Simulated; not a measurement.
**Molecular dynamics of BrH5Sn**

Input file:

```yaml
crystal:
  periodic: [false, false, false]
  atoms:
    - { symbol: Sn, position_ang: [-0.184995, -1.0e-05, -0.136928] }
    - { symbol: H, position_ang: [-0.036443, 8.2e-05, 1.879613] }
    - { symbol: H, position_ang: [1.559336, -5.7e-05, -0.024873] }
    - { symbol: H, position_ang: [-0.687032, 1.495071, -0.815456] }
    - { symbol: H, position_ang: [-0.687072, -1.495045, -0.815534] }
    - { symbol: Br, position_ang: [-2.744931, -8.1e-05, 1.389532] }
    - { symbol: H, position_ang: [-0.970563, 4.0e-05, 1.931744] }
basis:
  gaussian: { orbitals: def2-SVP }
hamiltonian:
  xc: pbe
md:
  timestep: 0.5
  n_steps: 200
  ensemble: nve
  temperature: 300.0
  initial_velocities: maxwell_boltzmann
  seed: 11646
```

Launched with:

```bash
$ dft run input.yaml --threads 1 --pin off --max-ram 2048MiB --backend cpu --events-out ev --progress --plain --runs-dir out
```

It starts at the highest image of a converged band. Of that band: A vibrational analysis at the climbing image gives 2 clearly imaginary modes (883i, 59i cm⁻¹): a point of higher order, so a lower path passes nearby.

Output, in part (one step line in 4, the closing report, with atoms numbered from 0):

```
md step     0: t =     0.00 fs  T =   300.0 K  F+E_penalty+E_count = -75937.55224895 eV  E_kin = 0.193890 eV  conserved = -75937.35835895 eV  (24 SCF iters)
md step     4: t =     2.00 fs  T =   235.5 K  F+E_penalty+E_count = -75937.51020870 eV  E_kin = 0.152215 eV  conserved = -75937.35799339 eV  (27 SCF iters)
md step     8: t =     4.00 fs  T =   142.1 K  F+E_penalty+E_count = -75937.44947812 eV  E_kin = 0.091820 eV  conserved = -75937.35765794 eV  (27 SCF iters)
md step    12: t =     6.00 fs  T =   138.0 K  F+E_penalty+E_count = -75937.44691837 eV  E_kin = 0.089207 eV  conserved = -75937.35771116 eV  (27 SCF iters)
md step    16: t =     8.00 fs  T =   209.1 K  F+E_penalty+E_count = -75937.49311977 eV  E_kin = 0.135137 eV  conserved = -75937.35798233 eV  (27 SCF iters)
md step    20: t =    10.00 fs  T =   262.7 K  F+E_penalty+E_count = -75937.52783963 eV  E_kin = 0.169759 eV  conserved = -75937.35808105 eV  (27 SCF iters)
md step    24: t =    12.00 fs  T =   271.2 K  F+E_penalty+E_count = -75937.53305857 eV  E_kin = 0.175254 eV  conserved = -75937.35780492 eV  (26 SCF iters)
md step    28: t =    14.00 fs  T =   330.7 K  F+E_penalty+E_count = -75937.57139377 eV  E_kin = 0.213735 eV  conserved = -75937.35765837 eV  (27 SCF iters)
md step    32: t =    16.00 fs  T =   486.3 K  F+E_penalty+E_count = -75937.67253597 eV  E_kin = 0.314294 eV  conserved = -75937.35824163 eV  (26 SCF iters)
md step    36: t =    18.00 fs  T =   564.9 K  F+E_penalty+E_count = -75937.72384294 eV  E_kin = 0.365104 eV  conserved = -75937.35873864 eV  (24 SCF iters)
md step    40: t =    20.00 fs  T =   508.0 K  F+E_penalty+E_count = -75937.68577643 eV  E_kin = 0.328313 eV  conserved = -75937.35746356 eV  (25 SCF iters)
md step    44: t =    22.00 fs  T =   673.6 K  F+E_penalty+E_count = -75937.79369357 eV  E_kin = 0.435353 eV  conserved = -75937.35834037 eV  (26 SCF iters)
md step    48: t =    24.00 fs  T =   847.0 K  F+E_penalty+E_count = -75937.90617619 eV  E_kin = 0.547396 eV  conserved = -75937.35878065 eV  (27 SCF iters)
md step    52: t =    26.00 fs  T =   845.7 K  F+E_penalty+E_count = -75937.90455206 eV  E_kin = 0.546604 eV  conserved = -75937.35794839 eV  (27 SCF iters)
md step    56: t =    28.00 fs  T =   906.5 K  F+E_penalty+E_count = -75937.94369041 eV  E_kin = 0.585846 eV  conserved = -75937.35784439 eV  (26 SCF iters)
md step    60: t =    30.00 fs  T =  1081.8 K  F+E_penalty+E_count = -75938.05743664 eV  E_kin = 0.699183 eV  conserved = -75937.35825351 eV  (24 SCF iters)
md step    64: t =    32.00 fs  T =  1201.1 K  F+E_penalty+E_count = -75938.13548282 eV  E_kin = 0.776302 eV  conserved = -75937.35918067 eV  (24 SCF iters)
md step    68: t =    34.00 fs  T =  1068.7 K  F+E_penalty+E_count = -75938.04821997 eV  E_kin = 0.690703 eV  conserved = -75937.35751659 eV  (24 SCF iters)
md step    72: t =    36.00 fs  T =  1173.8 K  F+E_penalty+E_count = -75938.11686543 eV  E_kin = 0.758599 eV  conserved = -75937.35826639 eV  (24 SCF iters)
md step    76: t =    38.00 fs  T =  1332.7 K  F+E_penalty+E_count = -75938.22065936 eV  E_kin = 0.861341 eV  conserved = -75937.35931793 eV  (24 SCF iters)
md step    80: t =    40.00 fs  T =  1171.9 K  F+E_penalty+E_count = -75938.11542298 eV  E_kin = 0.757426 eV  conserved = -75937.35799734 eV  (24 SCF iters)
md step    84: t =    42.00 fs  T =  1083.9 K  F+E_penalty+E_count = -75938.05801801 eV  E_kin = 0.700539 eV  conserved = -75937.35747939 eV  (24 SCF iters)
md step    88: t =    44.00 fs  T =  1258.2 K  F+E_penalty+E_count = -75938.17163086 eV  E_kin = 0.813185 eV  conserved = -75937.35844577 eV  (26 SCF iters)
md step    92: t =    46.00 fs  T =  1360.0 K  F+E_penalty+E_count = -75938.23833528 eV  E_kin = 0.878962 eV  conserved = -75937.35937308 eV  (24 SCF iters)
md step    96: t =    48.00 fs  T =  1228.4 K  F+E_penalty+E_count = -75938.15113772 eV  E_kin = 0.793935 eV  conserved = -75937.35720293 eV  (23 SCF iters)
md step   100: t =    50.00 fs  T =  1350.1 K  F+E_penalty+E_count = -75938.23171177 eV  E_kin = 0.872574 eV  conserved = -75937.35913738 eV  (23 SCF iters)
md step   104: t =    52.00 fs  T =  1298.6 K  F+E_penalty+E_count = -75938.19775246 eV  E_kin = 0.839315 eV  conserved = -75937.35843736 eV  (25 SCF iters)
md step   108: t =    54.00 fs  T =  1174.5 K  F+E_penalty+E_count = -75938.11659737 eV  E_kin = 0.759103 eV  conserved = -75937.35749433 eV  (24 SCF iters)
md step   112: t =    56.00 fs  T =  1295.9 K  F+E_penalty+E_count = -75938.19548415 eV  E_kin = 0.837545 eV  conserved = -75937.35793925 eV  (24 SCF iters)
md step   116: t =    58.00 fs  T =  1496.9 K  F+E_penalty+E_count = -75938.32681428 eV  E_kin = 0.967477 eV  conserved = -75937.35933743 eV  (24 SCF iters)
md step   120: t =    60.00 fs  T =  1378.6 K  F+E_penalty+E_count = -75938.24910608 eV  E_kin = 0.890991 eV  conserved = -75937.35811544 eV  (23 SCF iters)
md step   124: t =    62.00 fs  T =  1352.9 K  F+E_penalty+E_count = -75938.23189190 eV  E_kin = 0.874409 eV  conserved = -75937.35748241 eV  (23 SCF iters)
md step   128: t =    64.00 fs  T =  1560.2 K  F+E_penalty+E_count = -75938.36788772 eV  E_kin = 1.008368 eV  conserved = -75937.35952011 eV  (24 SCF iters)
md step   132: t =    66.00 fs  T =  1429.7 K  F+E_penalty+E_count = -75938.28226118 eV  E_kin = 0.924031 eV  conserved = -75937.35823056 eV  (25 SCF iters)
md step   136: t =    68.00 fs  T =  1284.2 K  F+E_penalty+E_count = -75938.18746832 eV  E_kin = 0.829981 eV  conserved = -75937.35748767 eV  (24 SCF iters)
md step   140: t =    70.00 fs  T =  1392.5 K  F+E_penalty+E_count = -75938.25812068 eV  E_kin = 0.899974 eV  conserved = -75937.35814644 eV  (26 SCF iters)
md step   144: t =    72.00 fs  T =  1517.9 K  F+E_penalty+E_count = -75938.34023808 eV  E_kin = 0.981008 eV  conserved = -75937.35922976 eV  (23 SCF iters)
md step   148: t =    74.00 fs  T =  1413.0 K  F+E_penalty+E_count = -75938.27050733 eV  E_kin = 0.913207 eV  conserved = -75937.35729999 eV  (23 SCF iters)
md step   152: t =    76.00 fs  T =  1540.6 K  F+E_penalty+E_count = -75938.35451566 eV  E_kin = 0.995661 eV  conserved = -75937.35885468 eV  (23 SCF iters)
md step   156: t =    78.00 fs  T =  1554.7 K  F+E_penalty+E_count = -75938.36376798 eV  E_kin = 1.004830 eV  conserved = -75937.35893774 eV  (24 SCF iters)
md step   160: t =    80.00 fs  T =  1362.3 K  F+E_penalty+E_count = -75938.23794991 eV  E_kin = 0.880427 eV  conserved = -75937.35752333 eV  (24 SCF iters)
md step   164: t =    82.00 fs  T =  1405.5 K  F+E_penalty+E_count = -75938.26609652 eV  E_kin = 0.908354 eV  conserved = -75937.35774227 eV  (24 SCF iters)
md step   168: t =    84.00 fs  T =  1628.4 K  F+E_penalty+E_count = -75938.41133844 eV  E_kin = 1.052409 eV  conserved = -75937.35892922 eV  (23 SCF iters)
md step   172: t =    86.00 fs  T =  1622.4 K  F+E_penalty+E_count = -75938.40755537 eV  E_kin = 1.048547 eV  conserved = -75937.35900851 eV  (23 SCF iters)
md step   176: t =    88.00 fs  T =  1459.5 K  F+E_penalty+E_count = -75938.30029545 eV  E_kin = 0.943297 eV  conserved = -75937.35699834 eV  (23 SCF iters)
md step   180: t =    90.00 fs  T =  1605.7 K  F+E_penalty+E_count = -75938.39684546 eV  E_kin = 1.037741 eV  conserved = -75937.35910429 eV  (23 SCF iters)
md step   184: t =    92.00 fs  T =  1566.5 K  F+E_penalty+E_count = -75938.37094885 eV  E_kin = 1.012417 eV  conserved = -75937.35853196 eV  (23 SCF iters)
md step   188: t =    94.00 fs  T =  1411.9 K  F+E_penalty+E_count = -75938.27030370 eV  E_kin = 0.912516 eV  conserved = -75937.35778807 eV  (23 SCF iters)
md step   192: t =    96.00 fs  T =  1421.5 K  F+E_penalty+E_count = -75938.27653418 eV  E_kin = 0.918711 eV  conserved = -75937.35782299 eV  (24 SCF iters)
md step   196: t =    98.00 fs  T =  1570.9 K  F+E_penalty+E_count = -75938.37417964 eV  E_kin = 1.015247 eV  conserved = -75937.35893235 eV  (23 SCF iters)
md step   200: t =   100.00 fs  T =  1538.9 K  F+E_penalty+E_count = -75938.35289279 eV  E_kin = 0.994589 eV  conserved = -75937.35830334 eV  (23 SCF iters)
Total energy: -75938.35293570 eV, -2790.6829975228 hartree
Atom 0 at     0.218296    -0.006803    -0.347442 Å, force    -1.143466     0.828386    -0.726388 eV/Å
Atom 1 at     1.624195     0.164920     0.531750 Å, force     0.727429     0.195716     0.274534 eV/Å
Atom 2 at     0.321166     0.241186    -2.084457 Å, force     0.201848    -0.132524     0.417584 eV/Å
Atom 3 at    -1.019642     1.163718     0.147030 Å, force     0.482947    -0.285837    -0.035711 eV/Å
Atom 4 at    -0.422593    -1.524132    -0.006476 Å, force    -0.197822    -0.604791     0.042885 eV/Å
Atom 5 at    -3.302720     0.010197     1.720374 Å, force     1.871234     0.129688    -0.617894 eV/Å
Atom 6 at    -4.603746    -0.060369     2.133580 Å, force    -1.942170    -0.130637     0.644990 eV/Å
Dipole moment:    -0.113897    -0.034177     0.068887 e Å
```

All steps were run. The conserved energy stayed within 0.22 meV per atom of its start (net change 0.008 meV per atom), so the integration is sound. The kinetic energy rose, since the run started high on the potential surface and went downhill. It ends in pieces (BrH + H4Sn), so much of that is their flight and rotation, not heat. A run of 0.1 ps of so small a system gives no equilibrium averages. The orbitals stay closed-shell, which can raise the energy where a bond breaks towards radicals; this wasn't checked here.

Between its relaxed ends the band would form Sn1–Br6, H2–H7 and break Sn1–H2, Br6–H7. These pairs go: Sn1–Br6 2.98 → 4.08 Å, H2–H7 0.94 → 6.43 Å, Sn1–H2 2.02 → 1.67 Å, Br6–H7 1.86 → 1.37 Å. In the last frame they stand as before the step (other bonds may differ from the relaxed reactants and products). It ends as BrH + H4Sn. Pairs count as bonded within 1.25 times the sum of covalent radii (0.12 Å more for H–H).

Last frame:

```xyz
7
Properties=species:S:1:pos:R:3
Sn 0.218 -0.007 -0.347
H 1.624 0.165 0.532
H 0.321 0.241 -2.084
H -1.020 1.164 0.147
H -0.423 -1.524 -0.006
Br -3.303 0.010 1.720
H -4.604 -0.060 2.134
```

Time of the run: 7.4 min on 1 thread of Arm Neoverse V2 (shared host), peak memory 0.11 GiB.
